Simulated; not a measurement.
C6H9BClNSi, SMILES `BN([SiH2]Cl)c1ccccc1`. Total charge 0; spin multiplicity 1. All single points use the PBE0-D4/def2-TZVP geometry. It is one conformer, not always the lowest.

```xyz
19

B    -0.588   -2.438    0.448
N     0.210   -1.410   -0.083
Si    1.784   -1.749   -0.754
Cl    3.242   -1.036    0.501
C    -0.177   -0.038    0.017
C    -0.359    0.541    1.266
C    -0.737    1.870    1.365
C    -0.925    2.632    0.222
C    -0.736    2.055   -1.025
C    -0.363    0.724   -1.130
H    -0.190   -3.564    0.385
H    -1.643   -2.165    0.940
H     1.960   -1.047   -2.043
H     1.932   -3.210   -0.881
H    -0.196   -0.057    2.154
H    -0.879    2.314    2.344
H    -1.217    3.672    0.302
H    -0.886    2.641   -1.924
H    -0.231    0.267   -2.104
```

What is the dipole moment at ωB97M-V/def2-TZVPP? (An estimate is asked.)

The calculation gave: 1.42 D, with components (-0.65, 0.98, -0.80) D in this frame, pointing from negative to positive charge.

And with PBE, r2SCAN, B3LYP? (Estimate.)

The program gave: PBE 1.47 D, r2SCAN 1.45 D, B3LYP 1.43 D.

Give the Mulliken charges with ωB97M-V, PBE, B3LYP in def2-TZVPP. (Estimate.)

Computed: 
```tsv
atom	ωB97M-V	PBE	B3LYP
B1	-0.17	-0.15	-0.13
N2	-0.19	0.01	-0.11
Si3	0.37	0.40	0.48
Cl4	-0.21	-0.21	-0.24
C5	0.11	0.14	0.14
C6	-0.17	-0.20	-0.20
C7	-0.09	-0.08	-0.09
C8	-0.12	-0.12	-0.14
C9	-0.10	-0.09	-0.10
C10	-0.16	-0.17	-0.19
H11	0.06	0.01	0.02
H12	0.08	0.02	0.03
H13	-0.02	-0.06	-0.07
H14	0.00	-0.05	-0.05
H15	0.13	0.11	0.13
H16	0.12	0.12	0.13
H17	0.12	0.12	0.13
H18	0.12	0.11	0.13
H19	0.13	0.11	0.13
```

B3LYP here is the variant with VWN-RPA as its local correlation; programs differ in this.

Wall-clock times of runs on this molecule (19 atoms): PBE0-D4/def2-TZVPP single point, 4.6 s; B97M-V/def2-TZVPP single point, 5 s; wB97M-V/def2-TZVPP single point, 7.5 s; PBE0-D4/def2-TZVP relaxation, 29 s. They ran on one NVIDIA H100 GPU, with 4 threads of AMD EPYC 7R13. The hosts and some GPUs were shared, so the times are rough. The program was a development build.
